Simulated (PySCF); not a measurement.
Family: inverted singlet-triplet and singlet-fission chromophores. All species are isolated molecules in the gas phase. Each species was relaxed from one start; no search for lower structures was made at this level. Strings in code marks are SMILES.

Method: B3LYP-D3(BJ)/def2-SVP // PBE-D3(BJ)/def2-SVP run with PySCF 2.14.0. B3LYP has the VWN-RPA correlation part, as in Gaussian. Excitations are Tamm–Dancoff values on a coarser integration grid. The basis has no diffuse functions, so Rydberg states are missing or too high.

```
species                                     dipole moment (D)  T1 excitation (TDA) (eV)  S1 oscillator strength  LUMO (eV)  S1–T1 gap (TDA) (eV)
------------------------------------------  -----------------  ------------------------  ----------------------  ---------  --------------------
pentalene `C1=CC2=CC=CC2=C1`                              ___                      0.76                   0.000        ___                  0.81
azulene `c1ccc2cccc-2cc1`                                1.08                      1.98                   0.012      -2.16                  0.47
calicene `C1=CC(=C2C=C2)C=C1`                            4.64                      2.56                   0.001        ___                  0.53
sesquifulvalene `C1=CC=CC(=C2C=CC=C2)C=C1`               3.76                      1.57                     ___      -2.47                   ___
```

Q: Fill in the missing entries.

A: 
- pentalene `C1=CC2=CC=CC2=C1`, dipole moment (D): 0.00
- pentalene `C1=CC2=CC=CC2=C1`, LUMO (eV): -2.92
- calicene `C1=CC(=C2C=C2)C=C1`, LUMO (eV): -1.45
- sesquifulvalene `C1=CC=CC(=C2C=CC=C2)C=C1`, S1 oscillator strength: 0.005
- sesquifulvalene `C1=CC=CC(=C2C=CC=C2)C=C1`, S1–T1 gap (TDA) (eV): 0.69
